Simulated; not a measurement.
Reactions of C2H8GeSi, SMILES `C=[C]([SiH3])[GeH3]`.

Calculated with an electronic-structure code (gas phase, PBE0-D4/def2-TZVP geometries, no zero-point term in ΔE). CBS: MP2 limit from def2 TZ/QZ plus the TZ coupled-cluster correction, frozen cores. This one scheme is used for every species. DFT in def2-TZVPP. For Ge, Se outer-core shells are correlated without core-valence functions, which leaves a few kJ/mol of doubt a bond. Scalar relativity is left out up to krypton. One conformer a species, not always the lowest.

| reaction | ωB97X-V (eV) | ωB97M-V (eV) | r2SCAN-D4 (eV) |
| --- | --- | --- | --- |
| `C=[C]([SiH3])[GeH3]` + `C=CCC` → `C=C[CH2][GeH3]` + `C=C(C)[SiH3]` | -0.04 | -0.05 | -0.08 |
| `C=[C]([SiH3])[GeH3]` + `C[O][Zn][OH]` → `C[O][Zn][O][SiH3]` + `C=[CH][GeH3]` | -1.07 | -1.05 | -1.03 |
| `C=[C]([SiH3])[GeH3]` + `OCS` → `OC[S][GeH3]` + `C=C[SiH3]` | -0.60 | -0.61 | -0.66 |
| `C=[C]([SiH3])[GeH3]` + `NBC(N)S` → `NBC(N)[SiH3]` + `C=[C](S)[GeH3]` | -0.03 | -0.03 | -0.05 |
| `C=[C]([SiH3])[GeH3]` + `NC[SeH]` → `NC[Se][SiH3]` + `C=[CH][GeH3]` | -0.67 | -0.68 | -0.69 |
| `C=[C]([SiH3])[GeH3]` + H₂ → `C=C[SiH3]` + GeH₄ | -0.34 | -0.33 | -0.31 |
| `C=[C]([SiH3])[GeH3]` + `NBS` → `NB[S][GeH3]` + `C=C[SiH3]` | -0.56 | -0.56 | -0.58 |
| `C=[C]([SiH3])[GeH3]` + `N[Si](N)(O)O` → `N[Si](N)(O)O[SiH3]` + `C=[CH][GeH3]` | -1.05 | -1.04 | -1.04 |
| `C=[C]([SiH3])[GeH3]` + `NB(O)F` → `NB(F)[O][GeH3]` + `C=C[SiH3]` | -0.51 | -0.48 | -0.47 |
| `C=[C]([SiH3])[GeH3]` + `OBF` → `FB[O][GeH3]` + `C=C[SiH3]` | -0.38 | -0.35 | -0.35 |

**Question.** Give the CCSD(T)/CBS values in the same order. (An estimate is asked.)

**Answer.** The program gave: -0.02, -1.05, -0.57, -0.01, -0.67, -0.26, -0.52, -1.04, -0.42, -0.30 eV.

Largest T1 diagnostic: 0.017, for `C[O][Zn][OH]`.

Wall times of runs on species here (2 to 14 atoms): PBE0-D4/def2-TZVPP single point (25 runs), 0.05 to 4 s each on 2 to 4 threads, plus one NVIDIA H100 GPU for 2 of the runs; CCSD(T)/def2-TZVPP single point (23 runs), 0.1 s to 5.3 min each on 2 to 4 threads, plus one NVIDIA H100 GPU for one of the runs. They ran on various AMD EPYC, Arm Neoverse and Intel Xeon processors (where recorded). Some hosts and some GPUs were shared, so the times are rough. The program was a development build.
